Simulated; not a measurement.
`C[CH](C)[Ga]([OH])[SH]` + HCl → `[OH][Ga]([SH])[Cl]` + propane  (ligand exchange at a Ga–C bond)

Program: an electronic-structure code. Geometries: PBE0-D4/def2-TZVP. ΔE: electronic, gas phase. CCSD(T)/CBS is the MP2 limit (def2-TZVPP, def2-QZVPP) plus CCSD(T) − MP2 in def2-TZVPP, frozen cores. This one scheme is used for every species. For Ga outer-core shells are correlated without core-valence functions, which leaves a few kJ/mol of doubt a bond. Scalar relativity is left out up to krypton. One conformer a species, not always the lowest.

`C[CH](C)[Ga]([OH])[SH]`:

```xyz
15

C     0.323   -1.251    1.244
C    -0.491   -0.465    0.222
C    -1.353    0.606    0.878
Ga    0.667    0.283   -1.197
O     0.325    1.791   -2.105
S     2.552   -0.641   -1.860
H     0.919   -2.041    0.780
H    -0.335   -1.724    1.982
H     1.012   -0.603    1.795
H    -1.151   -1.167   -0.304
H    -2.023    0.163    1.624
H    -1.980    1.136    0.156
H    -0.746    1.353    1.398
H    -0.478    2.241   -1.835
H     2.758    0.318   -2.778
```

HCl:

Cartesian coordinates in Å:
```
Cl -0.462 -0.352 0.267
H 0.462 0.352 -0.267
```

`[OH][Ga]([SH])[Cl]`:

Z-matrix (Å, degrees):
```
Ga
S 1 2.174
Cl 1 2.139 2 121.6
O 1 1.770 2 119.7 3 180.0
H 2 1.344 1 92.1 3 -0.0
H 4 0.960 1 113.2 2 180.0
```

`CCC`:

Z-matrix (Å, degrees):
```
C
C 1 1.519
H 1 1.094 2 111.1
H 1 1.094 2 111.1 3 119.5
H 1 1.093 2 111.7 3 -120.3
C 2 1.519 1 112.7 3 -59.7
H 2 1.095 1 109.5 3 178.2
H 2 1.095 1 109.5 3 62.4
H 6 1.094 2 111.0 1 59.7
H 6 1.093 2 111.7 1 -180.0
H 6 1.094 2 111.1 1 -59.7
```

| level | ΔE (kJ/mol) |
| --- | --- |
| SCS-MP2/def2-QZVPP | -136.1 |
| MP2/CBS(def2) | -128.6 |

Problem. What does CCSD(T)/CBS give? (Best estimate.)

Solution. The calculation gave: -128.6 kJ/mol. The listed levels differ from it by -7.5, 0.0 kJ/mol.

Largest T1 diagnostic among the species: 0.013.

The D4 term adds +10.3 kJ/mol with B3LYP and +6.1 kJ/mol with PBE0; it sums over pairs of atoms, weighted by their polarisabilities, and B3LYP, whose exchange is more repulsive, gets the larger term. From PBE to PBE0 (25 % exact exchange), in def2-TZVPP and without D4, ΔE moves by −6.8 kJ/mol.

B3LYP here is the variant with VWN-RPA as its local correlation; programs differ in this.

CCSD(T)/CBS has its own doubt, a few kJ/mol and more with outer-core shells, so smaller differences from it don't rank the levels.

Wall times of runs on species here (2 to 15 atoms): PBE0-D4/def2-TZVPP single point (4 runs), 0.2 to 9.5 s each on 2 threads, plus one NVIDIA H100 GPU for one of the runs; CCSD(T)/def2-TZVPP single point (4 runs), 0.25 to 55 s each on 2 threads, plus one NVIDIA H100 GPU for 2 of the runs; MP2/def2-QZVPP single point (2 runs), 14 to 22 s each on 2 threads, plus one NVIDIA H100 GPU for one of the runs; PBE0-D4/def2-TZVP vibrational analysis (2 runs), 1.5 s to 1.7 min each on 2 threads. The processor was AMD EPYC 7R13 (where recorded). Some hosts and some GPUs were shared, and the program was a development build.
